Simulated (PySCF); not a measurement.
# Unknown compound

The spectra below were simulated for a compound C6H5Cl.

¹H NMR (400 MHz, computed): δ 7.62 (m, 2H), 7.60 (m, 2H), 7.47 (m, 1H).

¹³C{¹H} NMR (computed): δ 146.2 (C), 135.2 (CH, 2C), 134.9 (CH, 2C), 131.6 (CH).

In vacuum, equivalent nuclei averaged, non-relativistic Hamiltonian, a single conformation. NMR shieldings at PBE0/pcSseg-1/GIAO; structure optimised with GFN2-xTB; PySCF 2.14.

Shifts are taken against calculated references (same method and geometry level): ¹H (σ = 31.72 ppm), ¹³C (σ = 186.93 ppm) against TMS.

Problem. Which candidate is it?
A. Clc1ccccc1
B. C=C1C=C(Cl)C1=C
C. CC#CC#CCCl
D. C=C1C=CC=C1Cl

Solution. A. 

- The formula gives 4 degrees of unsaturation (1 ring in the answer).
- 4 carbon signals for 6 carbons: some carbons are equivalent by symmetry or fast rotation.
- Carbon types of the structure: 1 × C, 5 × CH, which accounts for all hydrogens.
- δC 146.2: aromatic carbon bearing chlorine.
- δC 135.2, 134.9, 131.6: aromatic CH; the aromatic region.
- δH 7.62, 7.60, 7.47: hydrogen on an aromatic CH; ring-current deshielding.

The others: CC#CC#CCCl would give 6 carbon signals, not 4; C=C1C=C(Cl)C1=C would give 6 carbon signals, not 4; C=C1C=CC=C1Cl would give 6 carbon signals, not 4.

Carbons that carry Cl, above all several Cl atoms, come out too deshielded, partly because spin–orbit coupling is missing. Shifts are as computed. Against solution values, carbons near 30 ppm lie about +3 ppm off and those near 130 ppm about +5 ppm; carbons on Cl a further +6 ppm (rms about the fit 2.1 ppm; single classes can miss by 10 ppm). Of 1328 compounds with measured shifts, 309 miss one by over three times the rms of a fit or turn the order of signals round; such compounds aren't used in these exercises. Signals without a measured value on file couldn't be tested in this way; 1H shifts scatter by 0.2 ppm about their fit, and single ones miss by 0.5 ppm. No couplings were computed; multiplicities are counted from neighbouring protons, with m where these are inequivalent, close in shift, in a saturated or five-membered ring or joined by F or P, and br s for small geminal =CH2 splittings.

Run times: 4 timed runs behind this (PBE0/pcSseg-1 NMR shielding; inputs of 12 atoms) needed 12 to 23 s of wall time each, on one thread of Arm Neoverse V2 or Intel Xeon Platinum 8488C (where recorded). Some hosts were shared with other jobs, which can slow a run.
